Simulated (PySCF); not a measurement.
## Unknown compound

Molecular formula: C5H7NOSi. Simulated spectra:

¹H NMR (500 MHz, computed): δ 8.47 (d, 1H), 6.77 (t, 1H), 6.70 (d, 1H), 6.51 (m, 1H), 6.38 (br, 1H), 4.79 (m, 2H).

¹³C{¹H} NMR (computed): δ 160.2, 153.9, 153.1, 139.9, 107.0.

- GFN2-xTB structure
- NMR shieldings at PBE0/pcSseg-1/GIAO
- run in PySCF 2.14
- in vacuum, non-relativistic, single conformer, fast rotation and ring inversion assumed for equivalent nuclei

References, each an isolated molecule treated in the same way: ¹H (31.72 ppm), ¹³C (186.93 ppm) vs TMS.

Question: Which of these isomers gave the spectra?
A. N#C[C@@H]1C=C[SiH2]OC1
B. [SiH3]Oc1ccccn1
C. [SiH3]Oc1ccncc1
D. O=CNC1=C[SiH2]C=C1
E. [SiH3]/C=C/c1ncco1
F. O[SiH2]c1ccncc1

Answer: D. 

1. Rings plus π bonds: 4 (1 ring in the answer).
2. 5 carbon signals for 5 carbons: no two carbons are equivalent.
3. Carbon types of the structure: 1 × C, 4 × CH, leaving 3 H on heteroatoms.
4. δC 160.2: amide carbonyl carbon; lone-pair donation from the attached heteroatom keeps it upfield of a ketone carbonyl.
5. δC 153.9: alkene carbon bearing nitrogen; an sp2 carbon further deshielded by the attached heteroatom.
6. δC 153.1, 139.9: alkene CH; the olefinic region.
7. δC 107.0: β carbon of an enol-ether or enamine type C=C; the O or N lone pair pushes π density onto this β carbon and shields it.
8. δH 6.38: hydrogen on an amide-type nitrogen; exchangeable; this is the value without hydrogen bonding to other molecules.

The others: [SiH3]/C=C/c1ncco1 has carbons computed at 167.9, 143.5, 139.2, 137.0, 136.7; O[SiH2]c1ccncc1 would give 3 carbon signals, not 5; [SiH3]Oc1ccncc1 would give 3 carbon signals, not 5; N#C[C@@H]1C=C[SiH2]OC1 would give 7 signals for carbon-bound and other non-exchanging H, not 5; [SiH3]Oc1ccccn1 has carbons computed at 168.9, 154.0, 145.5, 121.2, 116.8.

OH/NH shifts are gas-phase values; hydrogen bonding in solution moves them, usually downfield. Amide-type NH protons are broadened by 14N but still split neighbouring CH signals. Shifts are as computed. Against solution values, carbons near 30 ppm lie about +3 ppm off and those near 130 ppm about +5 ppm. Of 1211 compounds with measured shifts, 218 miss one by over three times the rms of a fit or turn the order of signals round; such compounds aren't used in these exercises. Hydrogen bonding in solution deshields acid and N–H amide carbonyl carbons by as much as 10 ppm beyond these values. No couplings were computed; multiplicities are counted from neighbouring protons, with m where these are inequivalent, close in shift, in a saturated or five-membered ring or joined by F or P, and br s for small geminal =CH2 splittings.

Cost: 6 timed runs behind this (PBE0/pcSseg-1 NMR shielding; inputs of 15 atoms) needed 23 to 86 s of wall time each (median 41 s), on one thread of various AMD EPYC, Arm Neoverse and Intel Xeon processors (where recorded). Some hosts were shared with other jobs.
